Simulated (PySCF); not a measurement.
# Telling isomers of C₅H₄F₂O₂ apart by NMR

PySCF 2.14.0 with density-fitted response routines calculation with geometry from GFN2-xTB and shielding tensors at PBE0/pcSseg-1 (GIAO); isolated molecule, non-relativistic Hamiltonian, one averaged value for each set of equivalent atoms, a single conformation.

Referencing at the same level of theory: TMS for $^{1}$H and $^{13}$C. Splittings of carbon signals by F and P are missing where no couplings were computed. Where no couplings were computed, multiplicities follow the n + 1 count of equivalent neighbours, and m marks all less simple cases (inequivalent or close neighbours, rings, F or P nearby). Shifts are as computed. Against solution values, carbons near 30 ppm lie about +3 ppm off and those near 130 ppm about +5 ppm. Of 1211 compounds with measured shifts, 218 miss one by over three times the rms of a fit or turn the order of signals round; such compounds aren't used in these exercises.

(1) Tabulate the signals of `FC(F)Oc1ccco1`, `CC1=C(C=O)OC1(F)F`, `O=C[C@@H]1OCC(F)=C1F` and their relative energies.

(2) What is the quickest way to tell CC1=C(C=O)OC1(F)F from O=C[C@@H]1OCC(F)=C1F?

(3) What is the quickest way to tell FC(F)Oc1ccco1 from CC1=C(C=O)OC1(F)F?

(4) What is the quickest way to tell FC(F)Oc1ccco1 from O=C[C@@H]1OCC(F)=C1F?

Answers

(1) 
```json
{"SMILES": "FC(F)Oc1ccco1", "carbon types": "1×C 4×CH", "δC": "162.1, 137.9, 121.3, 119.2, 93.1", "δH": "7.30 (m, 1H), 7.06 (m, 1H), 6.74 (m, 1H), 5.90 (m, 1H)", "E rel. (kcal/mol)": "0.0"}
{"SMILES": "CC1=C(C=O)OC1(F)F", "carbon types": "3×C 1×CH 1×CH3", "δC": "187.6, 164.9, 143.8, 128.2, 11.1", "δH": "9.84 (s, 1H), 2.31 (s, 3H)", "E rel. (kcal/mol)": "22.5"}
{"SMILES": "O=C[C@@H]1OCC(F)=C1F", "carbon types": "2×C 2×CH 1×CH2", "δC": "203.7, 146.9, 140.8, 87.4, 72.5", "δH": "9.98 (m, 1H), 5.17 (m, 1H), 5.04 (m, 1H), 4.86 (m, 1H)", "E rel. (kcal/mol)": "27.7"}
```

Energies are electronic energies at PBE0/pcSseg-1 on these geometries, without zero-point or thermal terms, each for the one conformer computed, which needn't be the lowest.

(2) Both give the same number of carbon signals, but DEPT or the intensities differ. The first has an allylic methyl carbon (CH3) at 11.1 ppm, the second an sp3 CH bonded to O, α to a carbonyl at 87.4 ppm. Their most deshielded carbons lie at 187.6 and 203.7 ppm.

(3) Both give the same number of carbon signals, but DEPT or the intensities differ. The first has an sp3 CH bonded to 2 F and O at 121.3 ppm, the second an allylic methyl carbon (CH3) at 11.1 ppm. Their most deshielded carbons lie at 162.1 and 187.6 ppm. In the proton spectra the most deshielded non-exchanging signals are 7.30 (m, 1H) and 9.84 (s, 1H).

(4) Both give the same number of carbon signals, but DEPT or the intensities differ. The first has an aromatic CH next to the ring oxygen at 137.9 ppm, the second an aldehyde carbonyl carbon (CH) at 203.7 ppm. Their most deshielded carbons lie at 162.1 and 203.7 ppm. In the proton spectra the most deshielded non-exchanging signals are 7.30 (m, 1H) and 9.98 (m, 1H).

Timing: 3 timed runs behind this (PBE0/pcSseg-1 NMR shielding; inputs of 13 atoms) took 22 s to 1.8 min of wall time each, on one thread of Arm Neoverse V2 or Intel Xeon at 2.5 GHz (where recorded). Some hosts were shared with other jobs.
